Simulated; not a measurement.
Input (wB97X/def2-TZVPD):

Input:
```yaml
crystal:
  periodic: [false, false, false]
  atoms:
    - {symbol: K, position_ang: [-0.00000000, -0.00000000, -0.77636802]}
    - {symbol: O, position_ang: [0.00000000, 0.00000000, 1.53236270]}
    - {symbol: H, position_ang: [0.00000000, 0.00000000, 2.49209083]}
basis:
  gaussian:
    orbitals: def2-TZVPD
hamiltonian:
  xc: {name: wB97X}
```

Output:

```
WARN dft: RAYON_NUM_THREADS=1 ignored (pool sized by the plan → 1); use --threads N
Functional definition: wB97X
integrals: 0.04 GiB planned
585 factors; their error is unknown
integrals: 0.07 GiB planned
205 factors; integrals over basis functions are off by at most 4.0e-5 eV
mean field: 0.29 GiB planned
mean field evaluation 1: about -18381.4435 eV, gradient 6.6e1 eV
mean field evaluation 2: about -18273.2743 eV, gradient 1.6e2 eV
mean field evaluation 4: about -18388.9765 eV, gradient 3.7e0 eV
mean field evaluation 8: about -18389.0405 eV, gradient 2.6e-1 eV
mean field evaluation 16: about -18389.0928 eV, gradient 3.0e-5 eV
mean field -18389.09280831 eV, -675.7866961306 hartree, gradient 2.9e-5 eV, S^2 0.000000; 0 other end points of the search recorded, 0 dependent functions left out
reference -18389.09277327 eV, -675.7866948429 hartree; 14, 14 occupied and 71, 71 virtual orbitals, 585 factors
Total energy: -18389.09277327 eV, -675.7866948429 hartree
```
